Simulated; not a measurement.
`C#CCCN` + `BS` → `BSC#C` + `CCN`  (substitution at a C–C bond)

Computed with an electronic-structure code on PBE0-D4/def2-TZVP structures; ΔE is electronic, products minus reactants. CCSD(T)/CBS adds triple-zeta CCSD(T) − MP2 to the extrapolated MP2 energy (def2 sets, frozen cores). This one scheme is used for every species. Functionals use def2-TZVPP. One conformer a species, not always the lowest.

| species | PBE0 energy (Eh) |
| --- | --- |
| `C#CCCN` | -211.13665 |
| `BS` | -424.69466 |
| `BSC#C` | -500.75157 |
| `CCN` | -135.06210 |

Q: Work out ΔE.

A: ΔE = (-500.75157) + (-135.06210) − (-211.13665) − (-424.69466) = 0.01764 Eh = +0.48 eV. CCSD(T)/CBS gives +0.65 eV.

Largest T1 diagnostic among the species: 0.015.

In def2-TZVPP, CCSD(T) changes the Hartree–Fock value by −0.66 eV (the triples alone add −0.14 eV) and MP2 changes it by −0.86 eV. From PBE to PBE0 (25 % exact exchange), in def2-TZVPP and without D4, ΔE moves by +0.11 eV.

Wall-clock times of runs on species here: PBE0-D4/def2-TZVP vibrational analysis (3 runs), 8 s to 1.7 min each. They ran on 2 threads of AMD EPYC 7R13 or Intel Xeon Platinum 8259CL (where recorded). Some shared hosts; development build.
